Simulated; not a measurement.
PBE against PBE0 for BH3(CO). Each level is taken at its own relaxed geometries (where no basis is named, def2-TZVP; DFT functionals carry a dispersion term only where D3 is named).

The structure compared is the lowest at PBE0 among those that both levels reach and that pass the checks made (modes over 15 cm⁻¹, clear bonding, no singlet with degenerate open orbitals and, where defined, T1 under 0.022 for singlets or 0.03 for open shells and <S²> within 0.1 of the pure value). Its geometry at PBE0:

```xyz
6

B     -0.5159    -0.0394    -0.1553
H     -1.0951    -0.4695     0.8146
H     -0.8287     1.0899    -0.4521
H     -0.4926    -0.8033    -1.0918
O      2.0043     0.1523     0.6042
C      0.9280     0.0700     0.2805
```
Charge 0, spin multiplicity 1.

```json
[
 {"quantity": "mean B–H bond of the singlet (Å)", "PBE": "1.216", "r2SCAN": "1.209", "B3LYP (VWN5)": "1.207", "PBE0": "1.209", "PBE − PBE0": "+0.007"},
 {"quantity": "mean C–B bond of the singlet (Å)", "PBE": "1.505", "r2SCAN": "1.505", "B3LYP (VWN5)": "1.521", "PBE0": "1.512", "PBE − PBE0": "-0.007"},
 {"quantity": "mean O–C bond of the singlet (Å)", "PBE": "1.143", "r2SCAN": "1.133", "B3LYP (VWN5)": "1.129", "PBE0": "1.127", "PBE − PBE0": "+0.016"},
 {"quantity": "highest mode of the singlet (cm⁻¹)", "PBE": "2486", "r2SCAN": "2534", "B3LYP (VWN5)": "2526", "PBE0": "2552", "PBE − PBE0": "-66"},
 {"quantity": "harmonic zero-point energy of the singlet (kcal/mol)", "PBE": "22.29", "r2SCAN": "22.84", "B3LYP (VWN5)": "22.95", "PBE0": "23.03", "PBE − PBE0": "-0.74"}
]
```

Singlets are unrestricted at PBE, r2SCAN, B3LYP (VWN5), PBE0. Only some starts were tried; other isomers or loose complexes may lie lower. Multiplicity 3 is left out (borderline bonding at PBE0). Multiplicity 5 is left out (unconverged or unlike at the two levels, or too high above the lowest end found). Modes are matched by rank, not by symmetry. 

PBE0 is itself an approximate functional, so these are differences between two approximations. Differences are taken before rounding.
Bonds are judged by distance (1.2 times the sum of covalent radii, 1.32 for bridging hydrogen, 1.5 where pieces are held stiffly; atoms across a flat four-ring of two O, N, S or halogen bridges, and doubly bridged s-block atoms, are not joined).
